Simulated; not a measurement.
Reactions of `[SiH3]OB(Cl)Br`.

Calculated with an electronic-structure code (gas phase, PBE0-D4/def2-TZVP geometries, no zero-point term in ΔE). CCSD(T)/CBS is the MP2 limit (def2-TZVPP, def2-QZVPP) plus CCSD(T) − MP2 in def2-TZVPP, frozen cores. This one scheme is used for every species. Double bonds are as drawn, so ΔE can hold a change between cis and trans. DFT in def2-TZVPP. def2 core potentials past Kr. For Br, Mg, Sn outer-core shells are correlated without core-valence functions, which leaves a few kJ/mol of doubt a bond. Scalar relativity is left out up to krypton. Each species was taken in one conformer, which may not be the lowest.

| reaction | r2SCAN-D4 (kJ/mol) | MP2/CBS(def2) (kJ/mol) | B2PLYP (kJ/mol) | CCSD(T)/CBS(def2) (kJ/mol) |
| --- | --- | --- | --- | --- |
| `[SiH3]OB(Cl)Br` + `[CH3][AlH][SiH3]` → `CB(Cl)O[SiH3]` + `[SiH3][AlH][Br]` | -114 | -113 | -115 | -115 |
| `[SiH3]OB(Cl)Br` + CH₄ → `CB(Cl)Br` + silanol | 129 | 127 | 130 | 127 |
| `[SiH3]OB(Cl)Br` + `F/C=C\CF` → `FCB(Cl)O[SiH3]` + `F/C=C/Br` | 111 | 118 | 109 | 113 |
| `[SiH3]OB(Cl)Br` + `N=C(N)[SiH3]` → `NB(Cl)Br` + `N=C([SiH3])O[SiH3]` | 6 | 6 | 6 | 4 |
| `[SiH3]OB(Cl)Br` + `[CH3][AlH][CH3]` → `CB(Cl)Br` + `[CH3][AlH][O][SiH3]` | -48 | -51 | -51 | -49 |
| `[SiH3]OB(Cl)Br` + `CCC(=O)O` → `CCB(Cl)Br` + `O=C(O)O[SiH3]` | 114 | 122 | 121 | 121 |
| `[SiH3]OB(Cl)Br` + `B/C=C/O` → `[SiH3]OBCl` + `B/C(Br)=C/O` | 104 | 107 | 104 | 105 |
| `[SiH3]OB(Cl)Br` + `C[CH2][Sn][OH]` → `OB(Cl)O[SiH3]` + `C[CH2][Sn][Br]` | -144 | -140 | -146 | -143 |
| `[SiH3]OB(Cl)Br` + `[CH3][Mg][NH2]` → `NB(Cl)O[SiH3]` + `[CH3][Mg][Br]` | -198 | -185 | -196 | -189 |
| `[SiH3]OB(Cl)Br` + `FC([SiH3])Br` → `ClB(Br)Br` + `FC([SiH3])O[SiH3]` | 76 | 77 | 77 | 78 |

Largest T1 diagnostic: 0.016, for `C[CH2][Sn][OH]`.

Wall times of runs on species here (4 to 12 atoms): PBE0-D4/def2-TZVPP single point (30 runs), 0.25 to 8.5 s each on 2 to 4 threads; PBE0-D4/def2-TZVP vibrational analysis (24 runs), 1.7 s to 4.4 min each on 2 to 4 threads, plus one NVIDIA H100 GPU for one of the runs. They ran on various AMD EPYC, Arm Neoverse and Intel Xeon processors (where recorded). Some hosts and some GPUs were shared, so the times are rough. The program was a development build.
